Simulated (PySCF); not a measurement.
## C2H8N2Si: core ionisation energies

Compound: C₂H₈N₂Si.
Numbering: `[CH2:1]1[CH2:2][NH:3][SiH2:4][NH:5]1`

Geometry (GFN2-xTB, Å), atoms numbered from 1 in this order:
```xyz
13
C2H8N2Si angstrom
C     -0.6971   -0.9989   -0.2619
C     -1.1688    0.3735    0.2145
N     -0.0760    1.2812   -0.0608
Si     1.4487    0.4862    0.0324
N      0.7089   -1.0681    0.0726
H     -1.2493   -1.8000    0.2405
H     -0.8644   -1.0914   -1.3441
H     -1.4035    0.3310    1.2872
H     -2.0703    0.6874   -0.3219
H     -0.2353    2.2188    0.2666
H      2.2030    0.8816   -1.1606
H      2.2391    0.6089    1.2606
H      1.1606   -1.9097   -0.2430
```

Method: delta-SCF UKS SCAN, pcX-2 on the ionised atom, pcseg-1 elsewhere, spin-free X2C (PySCF 2.14.0). Binding energies are ΔSCF values: E(core-ionised, relaxed orbitals) − E(ground state) at a fixed geometry, referred to the vacuum level.

List the computed XPS lines with their assignment.

```tsv
atom(s)	bonded to	level	binding energy (eV)	2p1/2 (eV)	count
C1/C2	N, C and 2 H	C 1s	291.36	–	2
N3/N5	C, H and Si	N 1s	404.12	–	2
Si4	2 N and 2 H	Si 2p3/2	106.65	107.28	1
Si4	2 N and 2 H	Si 1s	1846.54	–	1
```

What is the longest wavelength that can ionise Si 2p3/2 of Si4 vertically?

λ = hc/E = 12398.42 eV Å / 106.65 eV = 116.253 Å.

Give the binding energy of Si 2p3/2 of Si4 in hartree and in kJ/mol.

106.65 eV = 3.9193 Eh = 10290 kJ/mol.

Atoms equivalent by their bonding share one computed value, that of the first of them. The 2p values add to the ΔSCF energy of one spin-free hole a correction within the shell (spin–orbit coupling, ligand field). 2p1/2 minus 2p3/2 (ligand field included): Si 0.63 eV. Geometry: GFN2-xTB, one conformer, isolated molecule.

Timing: the PySCF run behind this (13 atoms in its input) needed 28 s on one thread (processor not recorded).
